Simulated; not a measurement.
Ionisation ladder of rhodium, from Rh I to Rh XXII. Each ion is in the ground configuration listed by NIST, and IE = E(next ion) - E(this ion). Method: Dirac Kohn-Sham, BLYP, spin-unpolarised, spherical densities, finite nucleus; open shells fill j = l - 1/2 first; Fermi nuclear charge, rms radius 4.4945 fm; computed with a radial shooting solver on a logarithmic mesh with Libxc functionals.

| species | configuration | IE, Delta-SCF (eV) | -e(HOMO) (eV) | HOMO | <r> HOMO (bohr) | IE, NIST (eV) | kind | error (eV) |
|---|---|---|---|---|---|---|---|---|
| Rh I | [Kr] 4d8 5s1 | 7.541 | 4.313 | 5s1/2 | 3.31 | 7.459 | exp. | +0.082 |
| Rh II | [Kr] 4d8 | 19.226 | 13.335 | 4d5/2 | 1.56 | 18.080 | semi-emp. | +1.146 |
| Rh III | [Kr] 4d7 | 32.145 | 25.418 | 4d5/2 | 1.46 | 31.060 | semi-emp. | +1.085 |
| Rh IV | [Kr] 4d6 | 46.517 | 39.112 | 4d5/2 | 1.38 | 42 | theory | +4.517 |
| Rh V | [Kr] 4d5 | 62.106 | 54.123 | 4d5/2 | 1.32 | 63 | theory | -0.894 |
| Rh VI | [Kr] 4d4 | 79.396 | 70.851 | 4d3/2 | 1.25 | 80 | theory | -0.604 |
| Rh VII | [Kr] 4d3 | 97.112 | 88.101 | 4d3/2 | 1.21 | 97 | theory | +0.112 |
| Rh VIII | [Kr] 4d2 | 115.71 | 106.27 | 4d3/2 | 1.17 | 115 | theory | +0.6 |
| Rh IX | [Kr] 4d1 | 135.14 | 125.29 | 4d3/2 | 1.14 | 135 | theory | +0.1 |
| Rh X | [Kr] | 207.47 | 196.24 | 4p3/2 | 0.988 | 207.51 | semi-emp. | 0.0 |
| Rh XI | [Ar] 3d10 4s2 4p5 | 230.27 | 218.78 | 4p3/2 | 0.971 | 228 | theory | +2.3 |
| Rh XII | [Ar] 3d10 4s2 4p4 | 253.56 | 241.84 | 4p3/2 | 0.955 | 252 | theory | +1.5 |
| Rh XIII | [Ar] 3d10 4s2 4p3 | 277.31 | 265.36 | 4p3/2 | 0.940 | 277 | theory | +0.3 |
| Rh XIV | [Ar] 3d10 4s2 4p2 | 307.45 | 295.07 | 4p1/2 | 0.908 | 306 | theory | +1.4 |
| Rh XV | [Ar] 3d10 4s2 4p1 | 332.43 | 319.89 | 4p1/2 | 0.895 | 331.6 | semi-emp. | +0.9 |
| Rh XVI | [Ar] 3d10 4s2 | 392.12 | 379.09 | 4s1/2 | 0.857 | 389.3 | theory | +2.8 |
| Rh XVII | [Ar] 3d10 4s1 | 418.50 | 405.17 | 4s1/2 | 0.847 | 416.0 | semi-emp. | +2.5 |
| Rh XVIII | [Ar] 3d10 | 738.92 | 709.37 | 3d5/2 | 0.361 | 739 | theory | -0.1 |
| Rh XIX | [Ar] 3d9 | 799.13 | 768.75 | 3d5/2 | 0.355 | 794 | theory | +5.1 |
| Rh XX | [Ar] 3d8 | 860.96 | 829.78 | 3d5/2 | 0.349 | 857 | theory | +4.0 |
| Rh XXI | [Ar] 3d7 | 924.38 | 892.41 | 3d5/2 | 0.343 | 921 | theory | +3.4 |
| Rh XXII | [Ar] 3d6 | 989.38 | 956.62 | 3d5/2 | 0.338 | 984 | theory | +5.4 |

Reference values: NIST Atomic Spectra Database (exp. = measured, semi-emp. = semi-empirical, theory = theoretical value adopted there). The ionisation energy per charge of the ion left behind rises most, in proportion, at Rh XVIII ([Ar] 3d10), from 24.618 to 41.051 eV. Against the entries that are not theoretical the mean signed error is +2.0 % and the largest +6.3 %. Spin polarisation and multiplet splitting are left out, so open shells lie too high by an amount that depends on their filling.

Beside tabulated values, note that spin-unpolarised runs miss the spin-polarisation part of the exchange energy of open shells.

Cost: 23 timed runs behind this took 0.08 to 0.14 s of wall time each (median 0.1 s), on one thread (processor not recorded).
